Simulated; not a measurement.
Reaction (ligand exchange at the Si–C bond): `[SiH3]C1([SiH3])[SiH2]S1` + `O[CH2][AlH][Cl]` → `[SiH3]O[CH2][AlH][Cl]` + `[SiH3]C1[SiH2]S1`

Gas-phase electronic energies from the program, PBE0-D4/def2-TZVP geometries. CCSD(T)/CBS adds triple-zeta CCSD(T) − MP2 to the extrapolated MP2 energy (def2 sets, frozen cores). Functionals use def2-TZVPP. B3LYP here is the variant with VWN-RPA as its local correlation; programs differ in this. One conformer a species, not always the lowest.

```tsv
level	ΔE (kJ/mol)
ωB97X-V	-80.0
B2PLYP	-82.2
r2SCAN	-82.8
B3LYP	-84.2
HF/def2-QZVPP	-92.4
MP2/def2-QZVPP	-74.4
SCS-MP2/def2-QZVPP	-79.3
MP2/CBS(def2)	-73.0
```

Question: What does CCSD(T)/CBS give? (Estimate.)

Answer: The calculation gave: -76.0 kJ/mol. The listed levels differ from it by -4.0, -6.2, -6.8, -8.2, -16.4, 1.6, -3.3, 3.0 kJ/mol.

Largest T1 diagnostic among the species: 0.013.

The D4 term adds +7.1 kJ/mol with B3LYP and +3.8 kJ/mol with PBE0; it sums over pairs of atoms, weighted by their polarisabilities, and B3LYP, whose exchange is more repulsive, gets the larger term. In def2-TZVPP, CCSD(T) changes the Hartree–Fock value by +12.9 kJ/mol (the triples alone add +2.3 kJ/mol) and MP2 changes it by +15.9 kJ/mol.

CCSD(T)/CBS has its own doubt, a few kJ/mol and more with outer-core shells, so smaller differences from it don't rank the levels.

Wall-clock times of runs on species here (8 to 13 atoms): PBE0-D4/def2-TZVPP single point (4 runs), 2.7 to 6.5 s each; MP2/def2-QZVPP single point (4 runs), 15 to 54 s each; PBE0-D4/def2-TZVP relaxation (4 runs), 27 to 46 s each; CCSD(T)/def2-TZVPP single point (4 runs), 38 s to 11 min each. They ran on 2 to 4 threads of various Arm Neoverse and Intel Xeon processors. The hosts were shared, and the program was a development build.
